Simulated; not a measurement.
K+, configuration [Ar]. All-electron calculation, non-relativistic Kohn-Sham, LDA (Slater exchange, Perdew-Wang correlation), spin-polarised, spherical densities, point nucleus. Program: a radial shooting solver on a logarithmic mesh with Libxc functionals.

Radial electron density D(r) = 4 pi r^2 rho(r):

r (bohr),D(r) (e/bohr)
0.003976,0.7711
0.004555,0.9901
0.005219,1.267
0.005931,1.593
0.006795,2.024
0.007785,2.559
0.00892,3.217
0.01022,4.020
0.01171,4.987
0.01341,6.137
0.01537,7.481
0.01761,9.024
0.02017,10.75
0.02293,12.52
0.02627,14.50
0.03009,16.49
0.03448,18.38
0.0395,20.03
0.04525,21.28
0.05184,21.99
0.0594,22.05
0.06805,21.45
0.07796,20.28
0.08932,18.77
0.1015,17.35
0.1163,16.22
0.1333,15.83
0.1527,16.40
0.1749,17.85
0.2004,19.82
0.2296,21.67
0.263,22.69
0.3013,22.29
0.3452,20.27
0.3924,17.14
0.4496,13.16
0.515,9.425
0.5901,6.718
0.676,5.422
0.7745,5.376
0.8874,6.006
1.017,6.614
1.165,6.687
1.334,6.061
1.529,4.900
1.738,3.610
1.991,2.328
2.281,1.328
2.613,0.6645
2.994,0.2879
3.43,0.1063
3.929,0.03281
4.502,0.008273
5.158,0.001660
5.909,0.0002568

D(r) has 3 maxima, at r = 0.0562, 0.272, 1.10 bohr, and minima at 0.132, 0.727 bohr, inside which lie 2.17, 10.37 electrons.

Timing: the run behind this took 3.6 s of wall time on one thread (processor not recorded).
